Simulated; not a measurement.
Numerical settings for neutral neptunium, [Rn] 5f4 6d1 7s2. Method: scalar-relativistic Kohn-Sham, LDA (Slater exchange, Perdew-Wang correlation), spin-polarised, spherical densities, point nucleus; open shells are filled with parallel spins first (spin-orbit coupling, left out, can overturn this in heavy ions); computed with a radial shooting solver on a logarithmic mesh with Libxc functionals. The defaults (mesh step 0.008 in ln r, mesh end at 40 bohr or more with all orbitals vanishing there, Anderson mixing 0.5 over 9 steps, residual threshold near 1e-9 with the energy settled to 1e-9 hartree or 1e-11 of itself, here a cap of 93 iterations) give E = -28753.138 hartree and 6d at -2.769 eV in 15 iterations. Run on one thread of a shared host, so times are rough (Arm Neoverse N1): 0.5 s of CPU time, 0.5 s wall, 15 iterations on 2728 mesh points. Changes against that run (0 stands for a change within the tolerance of the run):

| setting | iterations | converged | E (mhartree) | e(6d) (meV) | CPU (s) |
|---|---|---|---|---|---|
| mesh step in ln r 0.005 | 15 | yes | 0 | 0 | 0.79 |
| mesh step in ln r 0.003 | 15 | yes | 0 | 0 | 1.3 |
| mesh step in ln r 0.02 | 15 | yes | +0.00229 | 0 | 0.22 |
| residual threshold 1e-05 | 10 | yes | 0 | -0.158 | 0.39 |
| residual threshold 1e-16 | 93 | no | 0 | 0 | 1.2 |
| mixing 2.5 | 17 | yes | 0 | 0 | 0.59 |
| linear mixing, mixing 0.05 | 93 | no | -14 | -15.9 | 2.8 |
| linear mixing, mixing 0.5 | 30 | yes | 0 | 0 | 0.81 |
| mixing history 3 | 18 | yes | 0 | 0 | 0.56 |
| iteration cap 3 | 3 | no | -319 | -887 | 0.14 |

No run marked as converged misses the energy by more than 1 mhartree. A mesh that ends early acts as a hard wall.
